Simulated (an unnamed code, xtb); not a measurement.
# C4H8BN3: 5 structures ranked

5 gas-phase structures of C4H8BN3, from a drawn sample of its isomers (lower ones may exist). Each was relaxed with GFN2-xTB; where two conformers were screened, the lower at r2SCAN-D4/def2-SVP is listed:

A. `C=C(C#N)CNBN`, a singlet
B. `C=CCNB(N)C#N`, a singlet
C. `N#C[C@@H]1CNB(N)C1`, a singlet
D. `N#CB(N)NC1CC1`, a singlet
E. `N#CC1(B(N)N)CC1`, a singlet

Q: Estimate their order in r2SCAN-D4/def2-SVP energy at these geometries, lowest first.

A: Calculated order at r2SCAN-D4/def2-SVP: C (0.0), E (12.9), D (13.5), B (15.1), A (26.0) kcal/mol. Less than 1 kcal/mol parts E and D, so the order within that pair means little.

Energies above the lowest of each column, in kcal/mol; the last columns are at B3LYP/def2-SVP geometries and were run for some of them only (a dash: not run or not comparable):

```
structure  GFN2-xTB  HF/STO-3G  r2SCAN-D4/def2-SVP  B3LYP/def2-SVP  CCSD(T)/def2-SVP + ΔMP2/def2-TZVPP
        C       0.0        0.0                 0.0             0.0                                 0.0
        E      17.2       36.7                12.9            12.5                                10.5
        D      20.7       29.4                13.5            12.9                                   –
        B      27.7       36.9                15.1            10.3                                11.1
        A      21.0       50.7                26.0               –                                   –
```

Every level run on C puts it lowest or level with the lowest. Flexible structures stand in one conformer each, not always the lowest. Frequencies (GFN2-xTB) were run for B, C, E alone. ΔMP2 is the change of the MP2 energy from the smaller to the larger basis.

Over these structures GFN2-xTB departs from r2SCAN-D4/def2-SVP by 5.1 kcal/mol on average once a common shift is removed. The r2SCAN-D4/def2-SVP energy: about 2 s on a shared host (unnamed code, xtb 6.7.1).

Hardware used for the timed runs behind this: 4 threads of Arm Neoverse V1. The machines were shared with other jobs. The unnamed code was a development build.
